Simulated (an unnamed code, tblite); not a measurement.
Cost and result up the ladder for MoO naphthalocyanine (C₄₈H₂₄MoN₈O) (82 atoms). The state is a singlet with charge 0. Geometry: r2SCAN-D4/def2-SVP.

Cartesian coordinates in Å:
```
C -6.913 5.566 -1.651
C -7.729 4.416 -1.498
C -7.167 3.205 -1.147
C -5.766 3.081 -0.929
C -5.181 1.839 -0.570
C -3.816 1.787 -0.365
C -2.996 2.944 -0.513
C -3.532 4.165 -0.872
C -4.933 4.256 -1.083
C -5.550 5.486 -1.447
C -1.628 2.519 -0.258
N -0.581 3.301 -0.456
C 0.681 2.914 -0.367
N 1.148 1.687 0.061
C 2.523 1.648 -0.062
N 3.318 0.623 0.196
C 2.906 -0.594 0.506
N 1.601 -1.046 0.636
C 1.612 -2.421 0.787
N 0.571 -3.213 0.943
C -0.684 -2.790 0.875
N -1.140 -1.508 0.627
C -2.522 -1.527 0.566
N -3.343 -0.525 0.281
C -2.931 0.699 0.017
N -1.636 1.177 0.093
C -2.988 -2.876 0.832
C -4.256 -3.423 0.886
C -4.385 -4.809 1.155
C -5.661 -5.434 1.238
C -5.779 -6.783 1.501
C -4.621 -7.579 1.695
C -3.365 -7.011 1.622
C -3.201 -5.623 1.353
C -1.914 -5.032 1.278
C -1.824 -3.676 1.027
C 2.990 -2.884 0.796
C 3.540 -4.145 0.926
C 4.953 -4.274 0.912
C 5.584 -5.542 1.050
C 6.959 -5.659 1.035
C 7.773 -4.509 0.880
C 7.199 -3.261 0.743
C 5.786 -3.098 0.754
C 5.187 -1.818 0.616
C 3.809 -1.726 0.645
C 2.981 2.929 -0.568
C 4.244 3.416 -0.850
C 4.368 4.743 -1.334
C 5.639 5.305 -1.642
C 5.752 6.596 -2.116
C 4.594 7.394 -2.306
C 3.343 6.885 -2.019
C 3.184 5.557 -1.529
C 1.902 5.027 -1.235
C 1.814 3.731 -0.760
H -7.370 6.521 -1.928
H -8.808 4.493 -1.663
H -7.795 2.317 -1.029
H -5.800 0.944 -0.455
H -2.893 5.045 -0.990
H -4.918 6.372 -1.563
H -5.142 -2.801 0.728
H -6.554 -4.818 1.089
H -6.769 -7.245 1.561
H -4.727 -8.647 1.903
H -2.470 -7.622 1.773
H -1.014 -5.636 1.419
H 2.901 -5.025 1.039
H 4.953 -6.428 1.170
H 7.426 -6.643 1.142
H 8.862 -4.615 0.870
H 7.826 -2.372 0.624
H 5.806 -0.925 0.492
H 5.130 2.793 -0.701
H 6.531 4.689 -1.495
H 6.738 7.012 -2.346
H 4.697 8.417 -2.680
H 2.449 7.498 -2.164
H 1.003 5.633 -1.379
Mo -0.006 0.241 1.010
O 0.027 0.688 2.617
```

The unnamed code on 11 threads of AMD EPYC 7R13 on a shared host and a whole NVIDIA H100 80GB HBM3; xTB runs through tblite. Times are rough, summed over both states, and most runs start from the orbitals of an earlier one. No level here is sound enough to serve as a yardstick. The other state is a triplet at its own geometry.

In the def2 sets Mo takes a core potential; there is no spin–orbit coupling. The xTB rows come from tblite. Single mean-field runs in def2-TZVP are fitted with def2-universal-jkfit. HOMO above LUMO, or a gap near zero within one spin, warns that the state may not be the lowest or that an electron is smeared out.

Run but left out: HF/STO-3G (singlet: restricted singlet, unstable in another Hartree–Fock run and untested here); HF/def2-SVP, MP2/def2-SVP (singlet: restricted singlet, unstable towards broken spin symmetry).

xTB has no spin-polarisation term.

```csv
level,functions,wall time,triplet − singlet (eV),remarks
GFN2-xTB,261,–,0.13,–
GFN1-xTB,285,–,0.14,–
PBE-D4/def2-TZVP (with forces),1951,53 s,0.26,"gap within one spin near zero (triplet), restricted SCF unstable in HF (singlet)"
r2SCAN-D4/def2-TZVP,1951,53 s,0.15,restricted SCF unstable in HF (singlet)
PBE0-D4/def2-TZVP (with forces),1951,92 s,0.40,restricted SCF unstable in HF (singlet)
r2SCANh-D4/def2-TZVP,1951,94 s,0.20,restricted SCF unstable in HF (singlet)
```
